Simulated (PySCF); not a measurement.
**From PBE0 to CCSD(T): MAt along the second period**

PBE0 and CCSD(T) in PySCF with def2-SVP on every atom (core potentials on At), for the lowest determinant that a PBE0 search found; no spin–orbit coupling.

| molecule | state (unpaired electrons) | PBE0 Re (Å) | PBE0 ωe (cm⁻¹) | PBE0 De (eV) | CCSD(T) Re (Å) | CCSD(T) ωe (cm⁻¹) | CCSD(T) De (eV) |
| --- | --- | --- | --- | --- | --- | --- | --- |
| BAt | singlet (closed shell) | 2.232 | 549 | 3.44 | 2.243 | 538 | 3.13 |
| AtC | doublet (π ↑) | 2.148 | 592 | 2.63 | ? | ? | ? |
| AtN | triplet (π ↑↑) | 2.116 | 553 | 1.59 | 2.185 | 458 | 0.94 |
| AtO | doublet (π ↑) | 2.037 | 590 | 1.89 | 2.086 | 522 | 1.38 |
| AtF | singlet (closed shell) | 2.037 | 590 | 2.53 | 2.058 | 557 | 2.18 |

Estimate the CCSD(T) values of AtC by adding the mean shift from PBE0 to CCSD(T) of the other rows, and compare with the calculation.

The mean shifts are +3.7 pm, -52 cm⁻¹ and -0.45 eV, which give 2.186 Å, 540 cm⁻¹ and 2.17 eV. CCSD(T)/def2-SVP gives Re = 2.181 Å, ωe = 554 cm⁻¹, De = 2.10 eV.

What are the mean differences of PBE0 from CCSD(T) over the whole series?

Re -3.7 pm, ωe +49 cm⁻¹, De +0.47 eV.

In a basis of this size CCSD(T) is itself not converged; it tends to give bonds that are too long and too weak.

Correlated steps freeze 5 core orbitals. UHF and ROHF references stand side by side, which adds small steps between rows. Correlated levels converge slowly with the basis: in double zeta they bind strong bonds too weakly, by up to about 1 eV, and carry superposition errors of some tenths. These are scalar-relativistic numbers at best; spin–orbit coupling would shift them, the dissociation energy most. Where the molecule has an RHF reference, its open-shell atoms are computed with UHF. States were picked by a PBE0 search and need not be the measured ground states.
